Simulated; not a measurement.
La, 57 electrons, occupied as [Xe] 5d1 6s2.

All-electron calculation, scalar-relativistic Kohn-Sham, BLYP, spin-polarised, spherical densities, point nucleus; open shells are filled with parallel spins first (spin-orbit coupling, left out, can overturn this in heavy ions). Program: a radial shooting solver on a logarithmic mesh with Libxc functionals.

Energy parts (eV):
| part | energy |
|---|---|
| total | -231134.09 |
| kinetic | 244507.17 |
| electron-nucleus | -559349.25 |
| Hartree | 89254.27 |
| exchange-correlation | -5546.28 |

Orbitals (lengths in bohr, moments of r in powers of bohr; <r^-3> diverges for s and p1/2):
| orbital | occ. | eigenvalue (eV) | <r^2> | <r^-3> |
|---|---|---|---|---|
| 1s up | 1 | -38757.58 | 0.0008536 | - |
| 1s down | 1 | -38757.58 | 0.0008536 | - |
| 2s up | 1 | -6169.614 | 0.01362 | - |
| 2s down | 1 | -6169.587 | 0.01362 | - |
| 2p up | 3 | -5529.758 | 0.01084 | 7490 |
| 2p down | 3 | -5529.738 | 0.01084 | 7490 |
| 3s up | 1 | -1319.123 | 0.09295 | - |
| 3s down | 1 | -1319.111 | 0.09295 | - |
| 3p up | 3 | -1114.853 | 0.09298 | 1486 |
| 3p down | 3 | -1114.840 | 0.09298 | 1486 |
| 3d up | 5 | -821.3137 | 0.07972 | 203.9 |
| 3d down | 5 | -821.2921 | 0.07972 | 203.9 |
| 4s up | 1 | -266.0183 | 0.4828 | - |
| 4s down | 1 | -265.9764 | 0.4828 | - |
| 4p up | 3 | -199.5944 | 0.5462 | 317.4 |
| 4p down | 3 | -199.5564 | 0.5462 | 317.4 |
| 4d up | 5 | -103.5245 | 0.6838 | 35.57 |
| 4d down | 5 | -103.4859 | 0.6836 | 35.57 |
| 5s up | 1 | -38.7980 | 2.726 | - |
| 5s down | 1 | -38.5279 | 2.712 | - |
| 5p up | 3 | -22.2836 | 3.706 | 46.33 |
| 5p down | 3 | -21.9268 | 3.688 | 46.81 |
| 5d up | 1 | -3.0663 | 10.73 | 2.274 |
| 5d down | 0 | -2.6770 | 11.32 | 2.217 |
| 6s up | 1 | -3.6171 | 21.79 | - |
| 6s down | 1 | -3.3944 | 22.69 | - |

The highest occupied level is 5d up at -3.066 eV. The density falls to 0.001 e/bohr^3 at r = 5.46 bohr.

The run behind this needed 0.19 s of wall time on one thread (processor not recorded).
